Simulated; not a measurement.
Program: an electronic-structure code. Geometries: PBE0-D4/def2-TZVP. ΔE: electronic, gas phase. CCSD(T)/CBS adds triple-zeta CCSD(T) − MP2 to the extrapolated MP2 energy (def2 sets, frozen cores). This one scheme is used for every species. Functionals use def2-TZVPP. B3LYP here is the variant with VWN-RPA as its local correlation; programs differ in this. One conformer a species, not always the lowest.

Consider the formal exchange of groups at the Si–H bond: `[SiH3]Cl` + `OCCCF` → `OCC[SiH2]Cl` + fluoromethane.

Is it downhill or uphill in electronic energy at CCSD(T)/CBS, and by how much? (Best estimate.)

The calculation gave: Downhill: ΔE = -6.5 kcal/mol.

What do these levels give: PBE-D4, PBE0-D4, B3LYP-D4, B2PLYP, PBE, HF/def2-TZVPP, CCSD(T)/def2-TZVPP, HF/def2-QZVPP, MP2/def2-QZVPP, HF/CBS(def2), MP2/CBS(def2), CCSD/CBS(def2)? (An estimate is asked.)

The program gave: PBE-D4 -7.2, PBE0-D4 -6.9, B3LYP-D4 -6.8, B2PLYP -5.9, PBE -6.4, HF/def2-TZVPP -3.8, CCSD(T)/def2-TZVPP -6.0, HF/def2-QZVPP -3.9, MP2/def2-QZVPP -7.2, HF/CBS(def2) -3.9, MP2/CBS(def2) -7.4, CCSD/CBS(def2) -6.1 kcal/mol.

Largest T1 diagnostic among the species: 0.010.

The D4 term adds −1.3 kcal/mol with B3LYP and −0.8 kcal/mol with PBE0; it sums over pairs of atoms, weighted by their polarisabilities, and B3LYP, whose exchange is more repulsive, gets the larger term. In def2-TZVPP, CCSD(T) changes the Hartree–Fock value by −2.2 kcal/mol (the triples alone add −0.4 kcal/mol) and MP2 changes it by −3.1 kcal/mol.

Wall times of runs on species here (5 to 12 atoms): PBE-D4/def2-TZVPP single point (4 runs), 0.7 to 2.9 s each on 2 to 4 threads; B3LYP-D4/def2-TZVPP single point (4 runs), 0.8 to 6 s each on 2 to 4 threads; CCSD(T)/def2-QZVPP single point (2 runs), 16 to 24 s each on 2 threads; CCSD(T)/def2-TZVPP single point (4 runs), 1.5 s to 3.7 min each on 2 to 4 threads. The processor was Arm Neoverse V1 (where recorded). Some hosts were shared with other jobs. The program was a development build.
